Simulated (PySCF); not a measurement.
Species: HCo(CO)4, C₄HCoO₄ (singlet state).
SMILES: `[O+]#[C-]->[CoH](<-[C-]#[O+])(<-[C-]#[O+])<-[C-]#[O+]`

The closed-shell ground state was solved at several levels (PySCF, density fitting, gas phase, non-relativistic). Geometry: PBE0-D3(BJ)/def2-TZVP; no solvent, vibrations or thermal averaging.

```
         level  basis functions  total energy (Eh)  HOMO (eV)  LUMO (eV)  gap (eV)  dipole (D)
 PBE0/pcSseg-2              375         -1836.2310      -7.64      -1.01      6.63        0.32
  KT3/pcSseg-2              375         -1849.6020      -6.51      -2.47      4.04        0.16
B97-2/pcSseg-2              375         -1837.0900      -7.37      -1.19      6.18        0.30
```

Question: Estimate the row for wB97X-D/pcSseg-2, a basis of 375 functions; the other rows only guide the guess.

Answer: Total energy -1836.8358 Eh, HOMO -9.39 eV, LUMO 0.89 eV, gap 10.28 eV, dipole 0.42 D.

Question: Over all these levels, which gives the widest orbital gap and which the narrowest?

Answer: wB97X-D/pcSseg-2 (range-separated hybrid) has the widest, 10.28 eV, and KT3/pcSseg-2 (GGA) the narrowest, 4.04 eV. From the narrowest to the widest the HOMO moves by -2.88 eV and the LUMO by +3.36 eV.

Question: In the pcSseg-2 basis, how does the gap go with the fixed share of exact exchange?

Answer: KT3 (0 %) 4.04 eV; B97-2 (21 %) 6.18 eV; PBE0 (25 %) 6.63 eV. Each rise in the share widens the gap here.

Question: How far do the dipole and the HOMO energy spread over the levels?

Answer: The dipole runs from 0.16 to 0.42 D (mean 0.30 D) and the HOMO from -9.39 to -6.51 eV.

The pairwise dispersion term of wB97X-D wasn't added to the energies; at a given geometry it leaves orbitals and properties as they are.
The closed-shell solution of the metal species wasn't tested for stability.

Wall-clock times with 10 atoms in the input: B97-2/pcSseg-2 NMR shielding, 61 s; wB97X-D/pcSseg-2 NMR shielding, 75 s; PBE0/pcSseg-2 NMR shielding, 1.9 min; KT3/pcSseg-2 NMR shielding, 2.6 min. They ran on one thread of AMD EPYC 9R45. Each time covers all that its run computed. The hosts were shared, so the times are rough.
